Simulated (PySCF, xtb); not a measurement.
Al(H)2(Cl)(OMe2) (C2H8AlClO), SMILES COC.[AlH2][Cl] (of its parts, which are bonded in the computed structure), neutral, multiplicity 1.

Harmonic wavenumbers (cm⁻¹) from GFN2-xTB run with xtb at its own minimum, in rising order: 78, 104, 154, 183, 223, 273, 281, 433, 446, 519, 525, 695, 802, 937, 1061, 1116, 1127, 1151, 1216, 1390, 1401, 1445, 1455, 1465, 1475, 1705, 1734, 2960, 2963, 2968, 2969, 3014, 3028.

Question: What does ωB97X-D3(BJ)/def2-SVP (PySCF) give at its own minimum? (Estimate from the structure and the level; the computed values follow.)

Answer: 41, 92, 155, 185, 228, 243, 327, 485, 503, 535, 540, 737, 799, 958, 1124, 1167, 1207, 1212, 1291, 1453, 1473, 1474, 1479, 1488, 1500, 1925, 1945, 3065, 3070, 3168, 3173, 3214, 3224. Paired by order, the mean absolute difference is 71 cm⁻¹ and the zero-point energies are 59.0 and 62.2 kcal/mol.
